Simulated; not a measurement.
Born–Oppenheimer molecular dynamics of C3H7FSi2 (13 atoms, charge 0, multiplicity 1). It starts from a relaxed structure.

Theory: RKS PBE0/STO-3G.

```
ensemble        : NVT, Langevin thermostat
time step       : 0.5 fs
steps asked     : 295
set temperature : 500 K
friction        : 0.001 /fs
seed            : 487901
```

Frames 1 fs apart, positions in Å, forces in eV/Å.

Velocities at 5 fs (Å/ps):

```
F 0.60 4.00 3.89
Si -0.40 -1.01 5.32
Si -1.54 -2.24 -3.26
C -5.29 -0.74 3.32
C 3.39 1.08 -9.06
C 9.43 2.81 -4.65
H -5.06 -42.52 26.13
H -7.18 12.91 -19.24
H -5.02 -0.75 -28.60
H -1.96 -7.28 20.65
H 5.67 25.31 -8.48
H -0.73 0.40 -4.91
H -0.14 -2.66 5.26
```

```xyz
13
Properties=species:S:1:pos:R:3:forces:R:3 time_fs=5 energy_less_start_eV=0.294 T=316
F -1.226 -1.955 -0.484 -0.64 -0.75 -0.16
Si -0.291 -0.682 -0.147 1.02 0.16 -0.67
Si 1.483 -0.602 -1.591 1.13 0.20 1.81
C -0.040 -0.334 1.654 0.54 -1.06 -0.06
C -0.715 0.802 1.536 0.15 2.35 1.24
C -1.198 0.945 0.119 -1.29 -0.26 -0.86
H 2.370 0.483 -1.063 -0.84 -0.56 -0.97
H 1.059 -0.524 -2.945 -0.11 0.54 -0.59
H 2.358 -1.760 -1.549 -0.36 -0.03 0.13
H 0.462 -0.772 2.528 -0.21 0.24 -0.14
H -0.886 1.633 2.249 0.10 -0.56 0.22
H -0.961 1.865 -0.436 0.45 -0.13 0.27
H -2.299 0.880 0.109 0.06 -0.15 -0.22
13
Properties=species:S:1:pos:R:3:forces:R:3 time_fs=6 energy_less_start_eV=0.339 T=284
F -1.225 -1.951 -0.480 -0.74 -0.86 -0.19
Si -0.291 -0.683 -0.141 1.17 0.13 -0.84
Si 1.482 -0.604 -1.594 0.55 -0.15 1.20
C -0.045 -0.335 1.658 0.84 -1.32 0.43
C -0.712 0.804 1.527 0.14 2.93 1.81
C -1.190 0.948 0.114 -1.77 -0.44 -0.84
H 2.361 0.439 -1.042 -0.49 -0.06 -0.84
H 1.052 -0.509 -2.966 0.05 0.56 -0.06
H 2.351 -1.761 -1.577 -0.30 -0.16 0.16
H 0.458 -0.778 2.546 -0.49 0.48 -0.62
H -0.880 1.655 2.241 0.18 -0.99 -0.10
H -0.960 1.865 -0.440 0.49 -0.01 0.18
H -2.298 0.877 0.114 0.38 -0.10 -0.27
13
Properties=species:S:1:pos:R:3:forces:R:3 time_fs=7 energy_less_start_eV=0.384 T=259
F -1.225 -1.948 -0.477 -0.82 -0.95 -0.21
Si -0.291 -0.684 -0.136 1.29 0.11 -0.99
Si 1.481 -0.606 -1.596 -0.18 -0.57 0.49
C -0.049 -0.337 1.661 0.86 -1.24 0.61
C -0.708 0.807 1.520 0.24 2.98 2.06
C -1.182 0.949 0.108 -1.95 -0.54 -0.76
H 2.348 0.393 -1.029 -0.01 0.54 -0.59
H 1.045 -0.489 -2.987 0.21 0.54 0.47
H 2.340 -1.763 -1.603 -0.23 -0.31 0.17
H 0.450 -0.781 2.559 -0.58 0.57 -0.82
H -0.872 1.668 2.232 0.20 -1.13 -0.19
H -0.953 1.866 -0.441 0.49 0.06 0.10
H -2.293 0.873 0.117 0.49 -0.05 -0.33
13
Properties=species:S:1:pos:R:3:forces:R:3 time_fs=8 energy_less_start_eV=0.411 T=245
F -1.225 -1.945 -0.473 -0.88 -1.01 -0.23
Si -0.291 -0.685 -0.132 1.38 0.09 -1.09
Si 1.479 -0.608 -1.599 -0.90 -0.97 -0.19
C -0.052 -0.340 1.665 0.58 -0.76 0.42
C -0.704 0.814 1.515 0.46 2.42 1.98
C -1.176 0.951 0.102 -1.78 -0.57 -0.61
H 2.335 0.353 -1.021 0.50 1.12 -0.29
H 1.039 -0.464 -3.005 0.34 0.49 0.90
H 2.325 -1.768 -1.628 -0.15 -0.43 0.16
H 0.438 -0.777 2.565 -0.49 0.47 -0.67
H -0.863 1.670 2.221 0.16 -0.91 -0.04
H -0.942 1.868 -0.442 0.44 0.07 0.04
H -2.283 0.869 0.116 0.34 0.00 -0.38
13
Properties=species:S:1:pos:R:3:forces:R:3 time_fs=9 energy_less_start_eV=0.415 T=246
F -1.226 -1.944 -0.470 -0.91 -1.05 -0.23
Si -0.290 -0.686 -0.127 1.44 0.07 -1.16
Si 1.478 -0.611 -1.602 -1.39 -1.24 -0.60
C -0.055 -0.344 1.669 0.09 0.01 -0.09
C -0.699 0.822 1.512 0.72 1.38 1.59
C -1.172 0.952 0.095 -1.29 -0.47 -0.42
H 2.328 0.324 -1.017 0.88 1.50 -0.05
H 1.037 -0.434 -3.015 0.41 0.42 1.13
H 2.308 -1.779 -1.650 -0.11 -0.47 0.15
H 0.422 -0.768 2.564 -0.23 0.22 -0.24
H -0.854 1.663 2.211 0.07 -0.41 0.32
H -0.925 1.871 -0.444 0.34 -0.01 0.02
H -2.269 0.866 0.112 -0.01 0.05 -0.41
13
Properties=species:S:1:pos:R:3:forces:R:3 time_fs=10 energy_less_start_eV=0.401 T=251
F -1.227 -1.942 -0.468 -0.92 -1.04 -0.23
Si -0.289 -0.687 -0.123 1.45 0.03 -1.20
Si 1.476 -0.614 -1.604 -1.46 -1.28 -0.60
C -0.058 -0.349 1.673 -0.48 0.89 -0.76
C -0.693 0.832 1.510 0.97 0.12 1.04
C -1.168 0.952 0.087 -0.67 -0.31 -0.20
H 2.328 0.309 -1.012 0.99 1.53 0.03
H 1.039 -0.401 -3.012 0.38 0.36 1.11
H 2.290 -1.794 -1.669 -0.12 -0.41 0.14
H 0.404 -0.758 2.562 0.11 -0.10 0.34
H -0.845 1.653 2.203 -0.04 0.23 0.77
H -0.904 1.874 -0.444 0.21 -0.13 -0.01
H -2.255 0.862 0.103 -0.42 0.10 -0.42
13
Properties=species:S:1:pos:R:3:forces:R:3 time_fs=11 energy_less_start_eV=0.365 T=269
F -1.228 -1.942 -0.465 -0.89 -1.01 -0.22
Si -0.287 -0.688 -0.119 1.42 -0.02 -1.23
Si 1.473 -0.617 -1.607 -1.10 -1.05 -0.20
C -0.061 -0.353 1.677 -0.93 1.65 -1.32
C -0.686 0.842 1.508 1.08 -0.93 0.58
C -1.166 0.953 0.080 -0.14 -0.14 0.04
H 2.337 0.309 -1.007 0.79 1.20 -0.10
H 1.044 -0.364 -2.998 0.29 0.31 0.87
H 2.271 -1.814 -1.686 -0.17 -0.26 0.12
H 0.387 -0.750 2.562 0.39 -0.38 0.84
H -0.837 1.646 2.202 -0.12 0.70 1.07
H -0.882 1.876 -0.443 0.08 -0.22 -0.05
H -2.245 0.859 0.091 -0.70 0.15 -0.41
13
Properties=species:S:1:pos:R:3:forces:R:3 time_fs=12 energy_less_start_eV=0.303 T=304
F -1.230 -1.942 -0.463 -0.83 -0.94 -0.21
Si -0.284 -0.689 -0.117 1.32 -0.10 -1.27
Si 1.471 -0.621 -1.610 -0.46 -0.67 0.47
C -0.065 -0.356 1.679 -1.06 2.05 -1.42
C -0.679 0.851 1.507 1.01 -1.42 0.42
C -1.163 0.953 0.072 0.16 -0.04 0.31
H 2.353 0.321 -1.003 0.37 0.63 -0.34
H 1.052 -0.322 -2.976 0.15 0.28 0.48
H 2.251 -1.836 -1.702 -0.23 -0.06 0.10
H 0.374 -0.744 2.570 0.45 -0.45 0.92
H -0.830 1.645 2.211 -0.12 0.77 1.03
H -0.860 1.875 -0.443 -0.03 -0.26 -0.11
H -2.242 0.859 0.075 -0.72 0.21 -0.38
13
Properties=species:S:1:pos:R:3:forces:R:3 time_fs=13 energy_less_start_eV=0.241 T=339
F -1.233 -1.943 -0.461 -0.74 -0.84 -0.18
Si -0.281 -0.689 -0.114 1.17 -0.21 -1.33
Si 1.468 -0.625 -1.613 0.25 -0.26 1.23
C -0.070 -0.357 1.680 -0.85 2.05 -0.97
C -0.671 0.859 1.506 0.73 -1.31 0.60
C -1.161 0.953 0.065 0.15 -0.02 0.56
H 2.372 0.339 -1.001 -0.08 0.00 -0.58
H 1.062 -0.278 -2.950 -0.03 0.28 -0.01
H 2.228 -1.860 -1.718 -0.27 0.14 0.08
H 0.364 -0.742 2.586 0.29 -0.32 0.53
H -0.823 1.652 2.229 -0.05 0.43 0.60
H -0.838 1.870 -0.444 -0.11 -0.22 -0.20
H -2.245 0.860 0.056 -0.44 0.27 -0.33
13
Properties=species:S:1:pos:R:3:forces:R:3 time_fs=14 energy_less_start_eV=0.223 T=360
F -1.236 -1.944 -0.459 -0.64 -0.72 -0.15
Si -0.278 -0.690 -0.112 0.98 -0.33 -1.40
Si 1.465 -0.628 -1.615 0.81 0.10 1.84
C -0.075 -0.355 1.681 -0.42 1.72 -0.21
C -0.662 0.865 1.506 0.31 -0.75 0.99
C -1.159 0.953 0.058 -0.05 -0.01 0.76
H 2.390 0.356 -1.005 -0.45 -0.53 -0.74
H 1.071 -0.230 -2.924 -0.19 0.27 -0.45
H 2.202 -1.881 -1.732 -0.27 0.27 0.05
H 0.357 -0.742 2.607 0.01 -0.07 -0.14
H -0.816 1.663 2.252 0.06 -0.12 -0.03
H -0.816 1.864 -0.447 -0.17 -0.17 -0.28
H -2.254 0.864 0.033 0.01 0.33 -0.24
13
Properties=species:S:1:pos:R:3:forces:R:3 time_fs=15 energy_less_start_eV=0.250 T=340
F -1.240 -1.946 -0.457 -0.51 -0.58 -0.11
Si -0.274 -0.691 -0.110 0.76 -0.45 -1.45
Si 1.462 -0.632 -1.617 1.14 0.40 2.14
C -0.081 -0.352 1.680 0.03 1.27 0.52
C -0.653 0.871 1.506 -0.14 -0.17 1.26
C -1.157 0.953 0.051 -0.24 0.03 0.90
H 2.405 0.369 -1.018 -0.66 -0.89 -0.76
H 1.080 -0.179 -2.902 -0.31 0.23 -0.70
H 2.174 -1.900 -1.745 -0.24 0.35 0.00
H 0.349 -0.743 2.628 -0.23 0.16 -0.76
H -0.809 1.672 2.276 0.15 -0.58 -0.59
H -0.796 1.858 -0.452 -0.20 -0.13 -0.33
H -2.263 0.873 0.009 0.46 0.35 -0.13
13
Properties=species:S:1:pos:R:3:forces:R:3 time_fs=16 energy_less_start_eV=0.278 T=331
F -1.244 -1.948 -0.456 -0.37 -0.43 -0.07
Si -0.270 -0.691 -0.109 0.50 -0.56 -1.46
Si 1.459 -0.636 -1.618 1.21 0.68 2.01
C -0.086 -0.348 1.681 0.36 0.87 0.92
C -0.643 0.876 1.507 -0.58 0.27 1.28
C -1.155 0.954 0.045 -0.28 0.06 1.03
H 2.414 0.374 -1.038 -0.71 -1.07 -0.66
H 1.085 -0.126 -2.887 -0.34 0.08 -0.65
H 2.145 -1.916 -1.760 -0.19 0.38 -0.04
H 0.339 -0.742 2.640 -0.33 0.26 -1.07
H -0.801 1.676 2.295 0.19 -0.79 -0.92
H -0.779 1.850 -0.460 -0.20 -0.07 -0.36
H -2.267 0.885 -0.016 0.73 0.33 0.00
```

Of the whole run (148 fs, mean temperature of the second half 292 K): The mean temperature of the second half is 42 % below the set value. A run of 0.15 ps of so small a system gives no equilibrium averages. Limits of this set-up: minimal basis.

Run time: 11 min on 1 thread of Arm Neoverse V2, with other jobs on the host, peak memory 0.099 GiB.
